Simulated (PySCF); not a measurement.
Constitutional and geometric isomers with formula C2H7NO. Isolated molecules, 0 K electronic values unless said otherwise. One relaxed conformer stands for each flexible species; it need not be the lowest. Strings in code marks are SMILES.

The S1–T1 gap (TDA) from two functionals at the same geometries (B3LYP-D3(BJ)/def2-TZVP), both in PySCF: PBE-D3(BJ)/def2-TZVP and B3LYP-D3(BJ)/def2-TZVP. B3LYP has the VWN-RPA correlation part, as in Gaussian. Excitations are Tamm–Dancoff values on a coarser integration grid. The basis has no diffuse functions, so Rydberg states are missing or too high.

| species | PBE-D3(BJ)/def2-TZVP (eV) | B3LYP-D3(BJ)/def2-TZVP (eV) |
|---|---|---|
| `COCN` | 0.26 | 0.34 |
| `CNCO` (C–N–C–O torsion 171°, N–C–O–H torsion -49°) | 0.25 | 0.29 |
| `N[C@@H](O)C` | 0.19 | 0.27 |

Over these rows, drawn at random from the members with no instability flagged (it was tested for open shells, ions and some series alone), PBE minus B3LYP-D3(BJ): mean -0.06 eV, from -0.08 eV to -0.03 eV.
